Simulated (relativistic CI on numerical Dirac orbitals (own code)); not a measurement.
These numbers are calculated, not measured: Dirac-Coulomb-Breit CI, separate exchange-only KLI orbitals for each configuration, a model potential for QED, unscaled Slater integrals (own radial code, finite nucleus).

Configurations in the expansion (outside the closed core [Ne]): 3s2.3p2, 3s2.3p.3d, 3s.3p3, 3s2.3d2, 3p4, 3s.3p2.3d, 3p2.3d2, 3s.3p.3d2, 3p3.3d, 3s2.3d.4s, 3s2.3p.4s, 3s2.3d.4p, 3s2.3p.4p, 3s.3p.3d.4s, 3s2.3p.4d, 3p3.4s, 3s2.3p.4f, 3s.3p.3d.4p, 3s.3p2.4s, 3p3.4p, 3p2.3d.4s, 3s.3p2.4p, 3s2.4s2, 3p2.3d.4p, 3s.3p2.4d, 3s2.3p.5s, 3s.3p2.4f, 3s2.4s.4p, 3s2.3p.5p, 3s2.3p.5d, 3s2.4p2, 3s2.3p.5f, 3s2.3p.5g, 3s.3p.4s2, 3s.3p.4s.4p, 3s2.3p.6s. Levels of other configurations are missing.

At this charge energies of transitions that change n are usually good to better than 1 %, and those within a shell (Δn = 0) to a few per cent.

Outline of the computed level scheme of Rg XCVIII. Lowest level of each configuration: 3s2.3p2 3P_0 at 0.00 eV; 3s.3p3 3P°_2 at 3163.29 eV; 3s2.3p.3d 3F°_2 at 3200.88 eV; 3s.3p2.3d 3D_1 at 3539.30 eV; 3p4 3P_2 at 6381.24 eV; 3s2.3d2 3F_2 at 6474.80 eV.

Some strong electric-dipole decays among the lowest 45 levels: 3s2.3d2 3P_0 → 3s2.3p.3d 3D°_1 (5.0e+14 s⁻¹); 3s2.3d2 3F_2 → 3s2.3p.3d 3D°_1 (3.4e+14 s⁻¹); 3s2.3p.3d 3D°_1 → 3s2.3p2 3P_0 (3.0e+14 s⁻¹); 3s.3p2.3d 3D_1 → 3s.3p3 1P°_1 (2.9e+14 s⁻¹); 3s2.3p.3d 3P°_1 → 3s2.3p2 3P_1 (2.7e+14 s⁻¹); 3s.3p3 1D°_2 → 3s2.3p2 1D_2 (2.5e+14 s⁻¹); 3s2.3p.3d 3P°_0 → 3s2.3p2 3P_1 (2.1e+14 s⁻¹); 3p4 1S_0 → 3s.3p3 1P°_1 (2.1e+14 s⁻¹).

LS names give the leading component of a level, which can be under half, so a name can repeat, a term be missing and a line seem to break the LS rules.

Time and hardware: the run behind this took 2.4 s on one thread (processor not recorded).
